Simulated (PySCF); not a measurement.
- GIAO PBE0/pcSseg-1 shieldings
- geometry: GFN2-xTB
- code: PySCF
- fast rotation and ring inversion assumed for equivalent nuclei, one conformer, relativity neglected, no solvent

Shifts are taken against calculated references (same method and geometry level): TMS for ¹H (σ = 31.72 ppm) and ¹³C (σ = 186.93 ppm). Shifts are as computed. Against solution values, carbons near 30 ppm lie about +3 ppm off and those near 130 ppm about +5 ppm. Of 1309 compounds with measured shifts, 239 miss one by over three times the rms of a fit or turn the order of signals round; such compounds aren't used in these exercises.

Task: Order these molecules by the shift of their most deshielded carbon-bound hydrogen, lowest δ first.
A. C/N=C\C(=C=O)C[SiH2]OC
B. N#CC/C([SiH2]F)=C(\[SiH3])C#N
C. N#C/C=C(/CC#N)C[SiH2]F
D. CC(C)O[C@@]([SiH3])(C#N)C=O

Result: B (3.45 ppm, hydrogen on an allylic sp3 CH2), C (5.33 ppm, hydrogen on an alkene CH), A (7.41 ppm, hydrogen on a C=N carbon), D (10.14 ppm, hydrogen on an aldehyde carbonyl carbon).

Task: Order these molecules by the shift of their most shielded carbon, lowest δ first.
A. N#CC/C([SiH2]F)=C(\[SiH3])C#N
B. C/N=C\C(=C=O)C[SiH2]OC
C. N#C/C=C(/CC#N)C[SiH2]F

Result: B (13.2 ppm, allylic sp3 CH2 bonded to Si), A (21.8 ppm, allylic sp3 CH2), C (28.7 ppm, allylic sp3 CH2).

Task: How many ¹³C and ¹H signals does each give (equivalence by symmetry and fast rotation, but not about amide C–N or C=N bonds)? `N#C/C=C(/CC#N)C[SiH2]F`, `N#CC/C([SiH2]F)=C(\[SiH3])C#N`, `CC(C)O[C@@]([SiH3])(C#N)C=O`, `C/N=C\C(=C=O)C[SiH2]OC`

Result: N#C/C=C(/CC#N)C[SiH2]F: 6 C, 4 H; N#CC/C([SiH2]F)=C(\[SiH3])C#N: 5 C, 3 H; CC(C)O[C@@]([SiH3])(C#N)C=O: 6 C, 5 H; C/N=C\C(=C=O)C[SiH2]OC: 6 C, 5 H.

Run times: 4 timed runs behind this (PBE0/pcSseg-1 NMR shielding; inputs of 17 to 21 atoms) took 75 s to 2 min of wall time each, on one thread of Arm Neoverse N1 or Arm Neoverse V1. The hosts were shared with other jobs, which can slow a run.
